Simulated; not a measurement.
Consider the substitution at a C–N bond: `FC[NH][ZnH]` + `O[SiH3]` → `FCO[SiH3]` + `[NH2][ZnH]`.

Gas-phase electronic energies from the program, PBE0-D4/def2-TZVP geometries. CBS: MP2 limit from def2 TZ/QZ plus the TZ coupled-cluster correction, frozen cores. Functionals use def2-TZVPP. Scalar relativity is left out up to krypton. One conformer a species, not always the lowest.

```csv
level,ΔE (eV)
PBE-D4,0.23
PBE0-D4,0.22
ωB97M-V,0.20
B2PLYP,0.21
PBE,0.23
MP2/def2-TZVPP,0.23
CCSD(T)/def2-TZVPP,0.21
CCSD/CBS(def2),0.20
```

Question: What does CCSD(T)/CBS give? (Best estimate.)

Answer: Computed: +0.21 eV. The listed levels differ from it by 0.02, 0.01, -0.01, 0.00, 0.02, 0.02, 0.00, -0.01 eV.

Largest T1 diagnostic among the species: 0.016.

In def2-TZVPP, CCSD(T) changes the Hartree–Fock value by +0.06 eV (the triples alone add +0.01 eV) and MP2 changes it by +0.08 eV.

CCSD(T)/CBS has its own doubt, a few kJ/mol, so smaller differences from it don't rank the levels.

Wall-clock times of runs on species here: CCSD(T)/def2-TZVPP single point (2 runs), 5.5 to 94 s each. They ran on 2 threads of Arm Neoverse V1 (where recorded). Some shared hosts; development build.
